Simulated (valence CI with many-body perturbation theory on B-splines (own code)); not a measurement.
Values are calculated unless marked as measured or tabulated.
**Hyperfine factors and g values of Lv103+**

Level of theory: valence CI with perturbative core correlation (CI+MBPT): three valence electrons over a frozen Dirac-Fock core [Ne], a basis of 11 s, 11 p, 10 d, 8 f, 5 g, 2 h functions for each j, with the one-electron correlation potential Σ1, the two-electron term Σ2, the three-electron term Σ3, Breit, model QED; selected CI, second order for the rest, scaled by the run's own slope (own B-spline code, finite nucleus).

The last digits are not significant, and no measured levels were compared; by estimate large intervals hold to a few tenths of a per cent, small ones and those within an open d or f shell to about a per cent. The start configuration was taken from a lighter ion of the sequence.

A/g_I is the dipole constant over the nuclear g factor μ/I (μ in nuclear magnetons, uniformly magnetised nucleus), B/Q the quadrupole constant per barn. Both hold the static response of the core; the bare values leave it out. Large factors of s and p1/2 electrons are usually good to 5 to 10 %; those of open d and f shells near neutrality can be off by tens of per cent, and small factors of p3/2, d and f electrons come from cancelling terms and can be off by a factor of two or in sign, in half-filled shells by more. B is blank for J = 1/2, where it vanishes, and for nearly pure S terms. Energies count from the lowest level.

Levels are named by their leading jj configuration (3d3/2^4 stands for four electrons in 3d with j = 3/2), which in mixed levels can hold well under half, so a name can repeat and another be missing. Letters in brackets count levels of one name in rising energy.

```
                        Level  E (× 10³ cm⁻¹)      g  A/g_I (MHz)  A/g_I bare  B/Q (MHz/b)  B/Q bare
           (3s^2 3p1/2) J=1/2            0.00  0.607     4.24e+07    4.18e+07                       
           (3s 3p1/2^2) J=1/2          2651.5  1.966     9.03e+07    8.88e+07                       
           (3s^2 3p3/2) J=3/2           30019  1.296      1120000     1100000      2610000   2590000
   (3s 3p1/2 3p3/2) J=3/2 [a]           32169  1.563     1.44e+07    1.41e+07      2170000   2150000
       (3s 3p1/2 3p3/2) J=5/2           32437  1.291     2.72e+07    2.68e+07      2460000   2430000
   (3s 3p1/2 3p3/2) J=3/2 [b]           32673  0.969      5480000     5420000       876000    871000
       (3s 3p1/2 3p3/2) J=1/2           32873  1.299    -4.25e+07   -4.18e+07                       
           (3s^2 3d3/2) J=3/2           33450  0.815       366000      404000       715000    718000
   (3s 3p1/2 3d3/2) J=3/2 [a]           35123  0.624     -4830000    -4700000       712000    716000
        (3p1/2^2 3p3/2) J=3/2           35393  1.120      5550000     5470000      1790000   1770000
       (3s 3p1/2 3d3/2) J=5/2           35436  0.973     2.69e+07    2.65e+07       410000    420000
       (3s 3p1/2 3d3/2) J=1/2           35898  0.413    -4.33e+07   -4.26e+07                       
   (3s 3p1/2 3d3/2) J=3/2 [b]           36090  1.221     1.89e+07    1.86e+07       744000    741000
        (3p1/2^2 3d3/2) J=3/2           38356  0.760       606000      624000       486000    495000
           (3s^2 3d5/2) J=5/2           38441  1.166       274000      284000       466000    464000
   (3s 3p1/2 3d5/2) J=5/2 [a]           40636  1.331      7180000     7070000       436000    434000
       (3s 3p1/2 3d5/2) J=7/2           40870  1.199     1.92e+07    1.89e+07       313000    313000
   (3s 3p1/2 3d5/2) J=5/2 [b]           41034  1.009       834000      856000       391000    390000
       (3s 3p1/2 3d5/2) J=3/2           41066  1.112    -2.61e+07   -2.57e+07       242000    242000
        (3p1/2^2 3d5/2) J=5/2           43810  1.166       186000      217000       402000    401000
           (3s 3p3/2^2) J=5/2           62359  1.422     1.90e+07    1.87e+07       166000    165000
           (3s 3p3/2^2) J=1/2           62908  1.934     9.06e+07    8.91e+07                       
           (3s 3p3/2^2) J=3/2           63002  1.167    -1.68e+07   -1.65e+07      -137000   -135000
        (3p1/2 3p3/2^2) J=5/2           65115  1.176     1.36e+07    1.34e+07        88600     88000
        (3p1/2 3p3/2^2) J=3/2           65245  1.416      -705000     -691000      -132000   -132000
   (3s 3p3/2 3d3/2) J=1/2 [a]           65473  1.381     6.53e+07    6.42e+07                       
   (3s 3p3/2 3d3/2) J=3/2 [a]           65515  1.210      2040000     2020000       144000    136000
   (3s 3p3/2 3d3/2) J=1/2 [b]           65551  1.321     1.05e+07    1.04e+07                       
       (3s 3p3/2 3d3/2) J=7/2           65605  1.168     1.37e+07    1.34e+07      3090000   3080000
   (3s 3p3/2 3d3/2) J=5/2 [a]           65638  1.113      3840000     3790000      1590000   1570000
   (3s 3p3/2 3d3/2) J=3/2 [b]           66066  0.991      5040000     4980000     -1280000  -1270000
   (3s 3p3/2 3d3/2) J=5/2 [b]           66191  0.982     -1250000    -1210000      1070000   1080000
   (3s 3p3/2 3d3/2) J=1/2 [c]           66329  0.600     2.83e+07    2.79e+07                       
(3p1/2 3p3/2 3d3/2) J=5/2 [a]           67920  0.934      9390000     9260000      -196000   -191000
(3p1/2 3p3/2 3d3/2) J=3/2 [a]           68050  0.848      6000000     5930000     -1460000  -1440000
(3p1/2 3p3/2 3d3/2) J=1/2 [a]           68104  0.152     2.09e+07    2.06e+07                       
    (3p1/2 3p3/2 3d3/2) J=7/2           68162  0.974      6780000     6690000      3050000   3040000
(3p1/2 3p3/2 3d3/2) J=3/2 [b]           68519  0.914     -8050000    -7890000       186000    181000
(3p1/2 3p3/2 3d3/2) J=5/2 [b]           68535  1.077       -44300      -26300      2140000   2130000
(3p1/2 3p3/2 3d3/2) J=1/2 [b]           68601  1.690     2.53e+07    2.48e+07
```

A run of the calculation behind this needed 74 s (wall time) on one thread of Arm Neoverse V1. The host was shared with other jobs, which can slow a run.
